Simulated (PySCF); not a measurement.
Deuteron quadrupole couplings in `CC(C)[SiH2][C@@](F)(Cl)C[SiH3]`

Compound: C5H14ClFSi2.
Numbering: `[CH3:1][CH:2]([CH3:3])[SiH2:4][C@@:5]([F:6])([Cl:7])[CH2:8][SiH3:9]` (hydrogens: H10, H11, H12 on C1; H13 on C2; H14, H15, H16 on C3; H17, H18 on Si4; H19, H20 on C8; H21, H22, H23 on Si9)

Geometry (GFN2-xTB, Å), atoms numbered from 1 in this order:
```
atom  x, y, z in Å
C1     2.2452   -1.3564    0.3956
C2     1.9482    0.1335    0.5750
C3     3.1938    0.9583    0.2575
Si4    0.4873    0.7053   -0.5035
C5    -1.1646   -0.0920    0.1095
F6    -1.0579   -1.4680    0.1077
Cl7   -1.3740    0.3792    1.8305
C8    -2.3995    0.2965   -0.6659
Si9   -4.0230   -0.3507    0.1150
H10    3.0723   -1.6563    1.0382
H11    1.3796   -1.9624    0.6496
H12    2.5232   -1.5708   -0.6346
H13    1.6990    0.3005    1.6289
H14    3.4823    0.8310   -0.7835
H15    3.0157    2.0162    0.4331
H16    4.0283    0.6424    0.8815
H17    0.6506    0.2884   -1.9009
H18    0.2645    2.1501   -0.4076
H19   -2.4213    1.3819   -0.7510
H20   -2.2775   -0.1008   -1.6747
H21   -3.8175   -1.7151    0.5884
H22   -4.4214    0.5343    1.2078
H23   -5.0380   -0.3183   -0.9409
```

Level: PBE0/pcSseg-1 (PySCF, non-relativistic); Q(2H) = 0.00286 b; rigid geometry, the same for H and D, with no vibrational averaging.

Question: Rank these positions by the coupling χzz of a deuteron there, largest first.
A. H13 (methine hydrogen)
B. H15 (methyl hydrogen)
C. H23 (Si–H hydrogen)
D. H20 (methylene hydrogen)

Answer: B (212 kHz), D (207 kHz), A (200 kHz), C (109 kHz).

Give the electric field gradient Vzz (the principal value of largest size), its asymmetry and the 2H coupling at each hydrogen.

| atom | bonded to | bond length (Å) | Vzz (au) | η | χzz (kHz) |
| --- | --- | --- | --- | --- | --- |
| H10 | C1 | 1.089 | 0.3126 | 0.02 | 210 |
| H11 | C1 | 1.087 | 0.3117 | 0.02 | 209 |
| H12 | C1 | 1.088 | 0.3132 | 0.03 | 210 |
| H13 | C2 | 1.096 | 0.2978 | 0.02 | 200 |
| H14 | C3 | 1.088 | 0.3140 | 0.02 | 211 |
| H15 | C3 | 1.087 | 0.3157 | 0.02 | 212 |
| H16 | C3 | 1.089 | 0.3130 | 0.02 | 210 |
| H17 | Si4 | 1.467 | 0.1596 | 0.02 | 107 |
| H18 | Si4 | 1.465 | 0.1611 | 0.03 | 108 |
| H19 | C8 | 1.089 | 0.3116 | 0.05 | 209 |
| H20 | C8 | 1.091 | 0.3085 | 0.04 | 207 |
| H21 | Si9 | 1.459 | 0.1660 | 0.01 | 112 |
| H22 | Si9 | 1.462 | 0.1643 | 0.02 | 110 |
| H23 | Si9 | 1.465 | 0.1617 | 0.01 | 109 |

Average by the element that carries the hydrogen.

on C: 209 kHz over 9 positions, mean bond length 1.089 Å; on Si: 109 kHz over 5 positions, mean bond length 1.464 Å.

How does χzz go with the bond length over the 9 C–H bonds?

A straight-line fit has a slope of -12.3 kHz for each 0.01 Å, with a correlation coefficient of -0.95, over lengths from 1.087 to 1.096 Å. The longer bonds have the smaller couplings here.

Give the 2H NMR doublet splittings at H11 for a magnetic field along the z, y and x axes of the gradient: 3χ/2, 3χ(1 + η)/4, 3χ(1 − η)/4.

With |χ| = 209.5 kHz and η = 0.024: 314, 161 and 153 kHz, to first order and without motion.

Isolated species at its GFN2-xTB geometry (one conformer only). GFN2-xTB bond lengths can be off by several hundredths of an ångström, more for odd bonds, and the gradients follow them. The small basis limits the accuracy of the gradients.

Run time: the PBE0/pcSseg-1 NMR shielding run behind this (23 atoms in its input) needed 2.2 min (wall time) on one thread of Arm Neoverse N1, with a peak memory of 1.1 GiB. The host was shared with other jobs, which can slow a run.
